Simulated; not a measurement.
`O[SiH2]I` + `S[SiH](Cl)CCl` → `O[SiH2][SiH](S)Cl` + `ClCI`  (formal exchange of groups at the Si–I bond)

Isolated molecules relaxed with PBE0-D4/def2-TZVP; ΔE leaves out vibrations. CCSD(T)/CBS adds triple-zeta CCSD(T) − MP2 to the extrapolated MP2 energy (def2 sets, frozen cores). def2 core potentials past Kr. For I outer-core shells are correlated without core-valence functions, which leaves a few kJ/mol of doubt a bond. One conformer a species, not always the lowest.

```json
{"species": "`O[SiH2]I`", "CCSD(T)/CBS(def2) energy (Eh)": "-663.58059"}
{"species": "`S[SiH](Cl)CCl`", "CCSD(T)/CBS(def2) energy (Eh)": "-1646.95956"}
{"species": "`O[SiH2][SiH](S)Cl`", "CCSD(T)/CBS(def2) energy (Eh)": "-1514.01709"}
{"species": "`ClCI`", "CCSD(T)/CBS(def2) energy (Eh)": "-796.46468"}
```

Work out ΔE.

ΔE = (-1514.01709) + (-796.46468) − (-663.58059) − (-1646.95956) = 0.05838 Eh = +153.3 kJ/mol.

Largest T1 diagnostic among the species: 0.012.

In def2-TZVPP, CCSD(T) changes the Hartree–Fock value by −18.6 kJ/mol (the triples alone add −3.2 kJ/mol) and MP2 changes it by −8.0 kJ/mol. From PBE to PBE0 (25 % exact exchange), in def2-TZVPP and without D4, ΔE moves by +12.4 kJ/mol.

Wall-clock times of runs on species here (5 to 10 atoms): PBE0-D4/def2-TZVPP single point (4 runs), 1.2 to 14 s each; PBE0-D4/def2-TZVP vibrational analysis (3 runs), 19 s to 2.5 min each. They ran on 2 to 4 threads of various AMD EPYC, Arm Neoverse and Intel Xeon processors (where recorded). Some hosts were shared, and the program was a development build.
